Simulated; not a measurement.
Program: an electronic-structure code. Geometries: PBE0-D4/def2-TZVP. ΔE: electronic, gas phase. CCSD(T)/CBS is the MP2 limit (def2-TZVPP, def2-QZVPP) plus CCSD(T) − MP2 in def2-TZVPP, frozen cores. DFT in def2-TZVPP. B3LYP here is the variant with VWN-RPA as its local correlation; programs differ in this. Each species was taken in one conformer, which may not be the lowest.

`N[SiH](F)C[SiH3]` + `C#C[SiH2]S` → `N[SiH](F)S` + `C#C[SiH2]C[SiH3]`  (redistribution)

**Question.** Is it downhill or uphill in electronic energy at CCSD(T)/CBS, and by how much? (An estimate is asked.)

**Answer.** The program gave: Downhill: ΔE = -5.0 kJ/mol.

**Question.** What do these levels give: r2SCAN-D4, r2SCAN, B3LYP, HF/def2-TZVPP, HF/CBS(def2), MP2/CBS(def2)? (Best estimate.)

**Answer.** The calculation gave: r2SCAN-D4 -5.9, r2SCAN -6.1, B3LYP -5.9, HF/def2-TZVPP -5.4, HF/CBS(def2) -5.7, MP2/CBS(def2) -5.2 kJ/mol.

Largest T1 diagnostic among the species: 0.012.

Wall times of runs on species here: CCSD(T)/def2-TZVPP single point (4 runs), 66 s to 3.8 min each. They ran on 2 to 4 threads of Arm Neoverse V1 or Arm Neoverse V2. Shared hosts; development build.
